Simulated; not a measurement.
Reactions of CH6GaNS (`[CH3][Ga]([NH2])[SH]`).

Calculated with an electronic-structure code (gas phase, PBE0-D4/def2-TZVP geometries, no zero-point term in ΔE). CCSD(T)/CBS is the MP2 limit (def2-TZVPP, def2-QZVPP) plus CCSD(T) − MP2 in def2-TZVPP, frozen cores. This one scheme is used for every species. Functionals use def2-TZVPP. Elements past krypton have def2 core potentials. For Br, Ga, Ge, Sb outer-core shells are correlated without core-valence functions, which leaves a few kJ/mol of doubt a bond. Scalar relativity is left out up to krypton. Each species was taken in one conformer, which may not be the lowest.

```tsv
reaction	CCSD(T)/CBS(def2) (kJ/mol)
`[CH3][Ga]([NH2])[SH]` + `C#CC` → `[CH3][GaH][NH2]` + `CC#CS`	?
`[CH3][Ga]([NH2])[SH]` + `C[CH](N)[SbH2]` → `[NH2][Ga]([NH2])[SH]` + `C[CH](C)[SbH2]`	-71
`[CH3][Ga]([NH2])[SH]` + HCl → `[CH3][Ga]([NH2])[Cl]` + H₂S	-37
`[CH3][Ga]([NH2])[SH]` + `C[N](C)[Ge][OH]` → `C[N](C)[Ga]([NH2])[SH]` + `[CH3][Ge][OH]`	55
`[CH3][Ga]([NH2])[SH]` + `OC[SiH2]F` → `[CH3][Ga]([F])[SH]` + `N[SiH2]CO`	?
`[CH3][Ga]([NH2])[SH]` + `CC(F)Br` → `[CH3][Ga]([SH])[Br]` + `CC(N)F`	-115
```

(1) Fill in the missing values. (Estimate.)

Largest T1 diagnostic: 0.014, for `C[N](C)[Ge][OH]`.

Answers

(1) Computed: `[CH3][Ga]([NH2])[SH]` + `C#CC` → `[CH3][GaH][NH2]` + `CC#CS`: +140.9 kJ/mol; `[CH3][Ga]([NH2])[SH]` + `OC[SiH2]F` → `[CH3][Ga]([F])[SH]` + `N[SiH2]CO`: +32.3 kJ/mol.

Wall times of runs on species here: PBE0-D4/def2-TZVP vibrational analysis (17 runs), 1.5 s to 3.1 min each. They ran on 2 to 4 threads of various AMD EPYC, Arm Neoverse and Intel Xeon processors (where recorded), plus one NVIDIA H100 GPU for one of the runs. Some shared hosts and GPUs; development build.
